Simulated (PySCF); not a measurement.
Gas-phase reaction: 2 Si(OH)₃OCH₃ + C₄H₆ (butadiene) ⇌ 2 CH₃Si(OH)₃ + 2 H + 2 CH₂CO (ketene)

Computed with PySCF (xtb for GFN2) and rigid-rotor harmonic-oscillator thermochemistry at 1 bar. † marks an energy on the PBE0/def2-TZVP geometry and frequencies; other levels use their own. 6-31G* has spherical d functions here. Open shells (unrestricted): H (multiplicity 2); the rest are closed-shell singlets. GFN2 has no spin-polarisation term. B3LYP is the form with VWN-RPA correlation. No R ln 2 is added for the mirror-image form of Si(OH)₃OCH₃, CH₃Si(OH)₃. Si(OH)₃OCH₃, CH₃Si(OH)₃: computed as isolated molecules; such fragments, hydroxides, amides, oligomers or adducts are transient or little studied in the gas. The harmonic model lacks anharmonicity and excited electronic states, which grow with temperature; levels with a mode under 35 cm⁻¹ are left out. Internal rotation in Si(OH)₃OCH₃, C₄H₆ (butadiene), CH₃Si(OH)₃ is treated as a harmonic vibration of one conformer, which makes the entropy rough. Warning, point group unlike the PBE0 one: CH₃Si(OH)₃ (GFN2-xTB).

ΔH° and ΔS° at 298 K: B3LYP/6-31G* 683 kJ, 393 J/K; B3LYP/def2-TZVP† 671 kJ, 384 J/K; BLYP/def2-TZVP† 621 kJ, 384 J/K; GFN2-xTB 870 kJ, 376 J/K; HF/6-31G* 600 kJ, 386 J/K; HF/def2-TZVP† 614 kJ, 384 J/K.

Task: With the heat capacities included, give log10 K (1 bar) at 600, 1000, 1200, 1800, 2500 K from B3LYP/6-31G*, B3LYP/def2-TZVP†, BLYP/def2-TZVP†, GFN2-xTB, HF/6-31G*, HF/def2-TZVP†.

Result: 
```tsv
T (K)	B3LYP/6-31G*	B3LYP/def2-TZVP†	BLYP/def2-TZVP†	GFN2-xTB	HF/6-31G*	HF/def2-TZVP†
600	-38.5	-37.9	-33.5	-55.7	-31.7	-33.0
1000	-14.2	-14.0	-11.4	-25.0	-10.2	-11.1
1200	-8.1	-8.1	-5.9	-17.3	-4.8	-5.6
1800	2.0	1.9	3.3	-4.6	4.1	3.5
2500	7.6	7.4	8.4	2.5	9.1	8.5
```
